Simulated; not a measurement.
Species: Mt89+. Configuration: [Ar] 3d2 (the NIST ground configuration). Method: scalar-relativistic Kohn-Sham, BLYP, spin-polarised, spherical densities, finite nucleus; open shells are filled with parallel spins first (spin-orbit coupling, left out, can overturn this in heavy ions); Fermi nuclear charge, rms radius 6.02 fm (estimated from 0.836 A^(1/3) + 0.57 fm); computed with a radial shooting solver on a logarithmic mesh with Libxc functionals.

Unscreened Slater integrals over Kohn-Sham orbitals (eV). They are taken over the spin-up orbitals.

\begin{tabular}{lr}
integral & value \\ \hline
F0(3d,3d) & 236.61 \\
F2(3d,3d) & 122.46 \\
F4(3d,3d) & 79.270 \\
F0(3d,3p) & 221.56 \\
F2(3d,3p) & 106.16 \\
G1(3d,3p) & 113.58 \\
G3(3d,3p) & 76.114 \\
F0(3d,3s) & 228.92 \\
G2(3d,3s) & 99.195 \\
F0(3d,2p) & 299.12 \\
F2(3d,2p) & 90.310 \\
G1(3d,2p) & 85.718 \\
G3(3d,2p) & 49.242 \\
F0(3p,3p) & 213.49 \\
F2(3p,3p) & 105.46 \\
F0(3p,3s) & 219.03 \\
G1(3p,3s) & 141.55 \\
F0(3p,2p) & 283.95 \\
F2(3p,2p) & 73.237 \\
G0(3p,2p) & 30.272 \\
G2(3p,2p) & 33.328 \\
F0(3s,3s) & 225.68 \\
F0(3s,2p) & 292.97 \\
G1(3s,2p) & 32.492 \\
F0(2p,2p) & 581.41 \\
F2(2p,2p) & 270.68 \\
\end{tabular}

Derived for the open shells (J is the average intra-shell exchange parameter used in DFT+U). 3d: Racah B = F2/49 - 5 F4/441 = 1.600 eV, C = 35 F4/441 = 6.291 eV, C/B = 3.93, F4/F2 = 0.647, J = (F2 + F4)/14 = 14.41 eV.

The calculation behind this took 0.1 s on one thread (processor not recorded).
